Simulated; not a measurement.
Task: Coulomb parameter of the 3d shell of the manganese ion Mn3+ in the model configuration [Ar] 3d2 4p2, as a second difference U = [E(n + 0.25) + E(n - 0.25) - 2 E(n)] / (0.25)^2 with all orbitals relaxed. "Bare": the charge of the atom changes with n. "Screened": the 4p shell takes up the change at fixed total charge, which measures U(3d,3d) + U(4p,4p) - 2 U(3d,4p). Calculated with a radial shooting solver on a logarithmic mesh with Libxc functionals: scalar-relativistic Kohn-Sham, r2SCAN, spin-unpolarised, spherical densities, finite nucleus; meta-GGA in the generalised Kohn-Sham scheme; Fermi nuclear charge, rms radius 3.7057 fm. Estimate both.

Result: U(bare) = 20.114 eV, U(screened by 4p) = 6.295 eV, against the Slater integral F0(3d,3d) = 26.703 eV with frozen orbitals.

Run times: 5 timed runs behind this took 0.1 s of wall time each, on one thread (processor not recorded).
